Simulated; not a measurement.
**Molecular dynamics of CH₄ClNSi**

The input (input.yaml):

```yaml
crystal:
  periodic: [false, false, false]
  atoms:
    - { symbol: C, position_ang: [-0.834176, 1.347654, -0.180898] }
    - { symbol: "N", position_ang: [0.033432, 0.725979, 0.521245] }
    - { symbol: Si, position_ang: [0.729873, -0.882327, 0.086334] }
    - { symbol: Cl, position_ang: [0.074963, -2.288085, 1.603842] }
    - { symbol: H, position_ang: [-1.261308, 0.985731, -1.127814] }
    - { symbol: H, position_ang: [-1.198551, 2.318424, 0.159604] }
    - { symbol: H, position_ang: [2.21541, -0.793863, 0.174762] }
    - { symbol: H, position_ang: [0.240337, -1.413504, -1.237086] }
basis:
  gaussian: { orbitals: "6-31G" }
hamiltonian:
  xc: pbe0
  dispersion: d4
md:
  timestep: 0.5
  n_steps: 600
  ensemble: nvt_langevin
  temperature: 700.0
  initial_velocities: maxwell_boltzmann
  seed: 949979
  friction: 0.001
  temperature_schedule:
    - { n_steps: 150, end_temperature: 700.0 }
    - { n_steps: 450, end_temperature: 1400.0 }
```

Launched with:

```bash
$ dft run input.yaml --threads 1 --pin off --max-ram 2048MiB --backend cpu --events-out ev --progress --plain --runs-dir out
```

It starts from a relaxed structure.

Output, in part (step lines, the closing report, with atoms numbered from 0):

```
md step     0: t =     0.00 fs  T =   612.5 K (target 700.0 K)  F+E_penalty+E_count = -22979.19859298 eV  E_kin = 0.633374 eV  (24 SCF iters)
[... lines left out ...]
Total energy: -22978.78421780 eV, -844.4547444249 hartree
Atom 0 at    -0.916980    -0.051038    -1.002845 Å, force     0.020891     2.068427    -0.858943 eV/Å
Atom 1 at    -0.170793     0.625127    -0.227886 Å, force     0.531676     0.152983     0.692589 eV/Å
Atom 2 at     0.301687     0.226769     1.452855 Å, force    -3.114499    -1.781624    -0.448645 eV/Å
Atom 3 at     0.528731    -1.979557     1.350765 Å, force     0.503913     0.176086     0.339140 eV/Å
Atom 4 at    -1.462640    -0.946865    -0.825029 Å, force    -0.141349    -1.174790     0.354389 eV/Å
Atom 5 at    -1.103875     0.478990    -1.937723 Å, force    -0.288811    -0.545939    -0.423183 eV/Å
Atom 6 at    -0.906692     0.326581     2.385303 Å, force     0.294212     0.081072    -0.276736 eV/Å
Atom 7 at     1.244275     1.109857     1.957425 Å, force     2.193965     1.023785     0.621387 eV/Å
Dipole moment:    -0.197709     0.316358    -0.013763 e Å
```

The steps, from the saved trajectory:

| time (fs) | T (K) | potential energy less start (eV) |
| --- | --- | --- |
| 0.0 | 612 | 0.000 |
| 10.0 | 383 | 0.221 |
| 20.0 | 359 | 0.286 |
| 30.0 | 448 | 0.235 |
| 40.0 | 459 | 0.218 |
| 50.0 | 341 | 0.406 |
| 60.0 | 322 | 0.460 |
| 70.0 | 558 | 0.224 |
| 80.0 | 478 | 0.360 |
| 90.0 | 295 | 0.534 |
| 100.0 | 530 | 0.295 |
| 110.0 | 606 | 0.210 |
| 120.0 | 518 | 0.317 |
| 130.0 | 361 | 0.426 |
| 140.0 | 556 | 0.205 |
| 150.0 | 569 | 0.228 |
| 160.0 | 361 | 0.469 |
| 170.0 | 381 | 0.429 |
| 180.0 | 579 | 0.135 |
| 190.0 | 552 | 0.134 |
| 200.0 | 332 | 0.341 |
| 210.0 | 366 | 0.273 |
| 220.0 | 552 | 0.100 |
| 230.0 | 506 | 0.181 |
| 240.0 | 492 | 0.142 |
| 250.0 | 544 | 0.117 |
| 260.0 | 566 | 0.158 |
| 270.0 | 404 | 0.330 |
| 280.0 | 453 | 0.302 |
| 290.0 | 462 | 0.234 |
| 300.0 | 351 | 0.414 |

All steps were run. The schedule's set-point averaged 1167 K over the second half and the system 469 K, so it lags behind the ramp. A run of 0.3 ps of so small a system gives no equilibrium averages. Limits of this set-up: no polarisation functions.

The same pairs are bonded in the first frame and the last. Pairs count as bonded within 1.25 times the sum of covalent radii (0.12 Å more for H–H).

Last frame:

```xyz
8
Properties=species:S:1:pos:R:3
C -0.917 -0.051 -1.003
N -0.171 0.625 -0.228
Si 0.302 0.227 1.453
Cl 0.529 -1.980 1.351
H -1.463 -0.947 -0.825
H -1.104 0.479 -1.938
H -0.907 0.327 2.385
H 1.244 1.110 1.957
```

The run took 23 min on 1 thread of Arm Neoverse V1, with other jobs on the host, peak memory 0.12 GiB.
